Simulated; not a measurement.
Valence configurations of the neptunium ion Np2+ (all share [Rn]). All-electron calculation, Dirac Kohn-Sham, PBE, spin-unpolarised, spherical densities, point nucleus; open shells are shared between the two j in proportion to 2j + 1. Program: a radial shooting solver on a logarithmic mesh with Libxc functionals. Energies are relative to 5f5; eigenvalues in eV.

\begin{tabular}{lrrrrrr}
valence & E (eV) & e(5f5/2) & e(5f7/2) & e(6d3/2) & e(6d5/2) & e(7p1/2) \\ \hline
5f5 & 0.000 & -14.702 & -13.802 & - & - & - \\
5f4 7s1 & 1.307 & -19.429 & -18.439 & - & - & - \\
5f4 6d1 & 2.037 & -17.891 & -16.911 & -14.726 & -14.007 & - \\
5f3 6d2 & 6.170 & -21.392 & -20.332 & -16.003 & -15.189 & - \\
5f3 6d1.5 7p0.5 & 8.620 & -22.846 & -21.780 & -17.063 & -16.212 & -12.445 \\
5f2 6d2.5 7p0.5 & 15.528 & -26.619 & -25.473 & -18.371 & -17.419 & -12.902 \\
5f3 6d0.5 7s1 7p0.5 & 8.673 & -24.536 & -23.460 & -18.197 & -17.301 & -13.109 \\
5f3 7p2 & 17.160 & -27.249 & -26.161 & - & - & -14.405 \\
5f4 7p1 & 6.315 & -20.696 & -19.701 & - & - & -12.626 \\
5f1 7s2 7p2 & 41.212 & -39.090 & -37.824 & - & - & -16.518 \\
\end{tabular}

NIST lists [Rn] 5f5 as the ground configuration; this level of theory agrees among the configurations tried. The energies are those of spherical spin-averaged densities, not of single terms.

Cost: 10 timed runs behind this took 0.17 to 0.19 s of wall time each (median 0.17 s), on one thread (processor not recorded).
